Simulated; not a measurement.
Values are calculated unless marked as measured or tabulated.
All-electron atom: Db+ in [Rn] 5f14 6d2 7s2. Level of theory: Dirac Kohn-Sham, PBE, spin-unpolarised, spherical densities, point nucleus; open shells are shared between the two j in proportion to 2j + 1 (a radial shooting solver on a logarithmic mesh with Libxc functionals).

Normalised radial functions P(r) = r R(r) (large component), r in bohr:

r,5f5/2,6d3/2
0.00089,0.0000,0.0000
0.001044,0.0000,0.0001
0.001226,0.0000,0.0001
0.001427,0.0000,0.0001
0.001674,0.0000,0.0001
0.001949,0.0000,0.0002
0.002288,0.0000,0.0003
0.002663,0.0000,0.0004
0.003125,0.0000,0.0005
0.003667,0.0000,0.0008
0.004269,0.0000,0.0011
0.00501,0.0000,0.0015
0.005833,0.0001,0.0022
0.006845,0.0001,0.0031
0.008032,0.0002,0.0045
0.009351,0.0003,0.0063
0.01097,0.0006,0.0090
0.01277,0.0010,0.0126
0.01499,0.0017,0.0178
0.01759,0.0029,0.0250
0.02048,0.0047,0.0340
0.02403,0.0080,0.0463
0.02798,0.0129,0.0611
0.03283,0.0211,0.0798
0.03822,0.0333,0.1002
0.04486,0.0528,0.1227
0.05264,0.0818,0.1436
0.06128,0.1211,0.1577
0.07191,0.1775,0.1607
0.08372,0.2471,0.1465
0.09825,0.3363,0.1084
0.1153,0.4360,0.0451
0.1342,0.5293,-0.0335
0.1575,0.6069,-0.1216
0.1834,0.6380,-0.1899
0.2152,0.5995,-0.2205
0.2505,0.4763,-0.1916
0.294,0.2496,-0.0956
0.345,-0.0599,0.0493
0.4016,-0.3938,0.1948
0.4713,-0.7316,0.3057
0.5487,-0.9848,0.3300
0.6439,-1.1368,0.2507
0.7556,-1.1584,0.0775
0.8796,-1.0747,-0.1373
1.032,-0.9136,-0.3683
1.202,-0.7289,-0.5530
1.41,-0.5350,-0.6836
1.655,-0.3652,-0.7385
1.927,-0.2372,-0.7254
2.261,-0.1395,-0.6580
2.632,-0.0778,-0.5601
3.089,-0.0382,-0.4390
3.596,-0.0174,-0.3224
4.22,-0.0066,-0.2130
4.952,-0.0022,-0.1272
5.765,-0.0006,-0.0699
6.765,-0.0001,-0.0324
7.875,0.0000,-0.0133
9.242,0.0000,-0.0043

5f5/2: eigenvalue -33.616 eV, 1 radial node at r = 0.335 bohr, <r> = 0.888 bohr, 90 % of the charge inside 1.38 bohr. 6d3/2: eigenvalue -11.444 eV, 3 radial nodes at r = 0.126, 0.328, 0.800 bohr, <r> = 2.20 bohr, 90 % of the charge inside 3.39 bohr.

Run time: the run behind this needed 0.27 s (wall time) on one thread (processor not recorded).
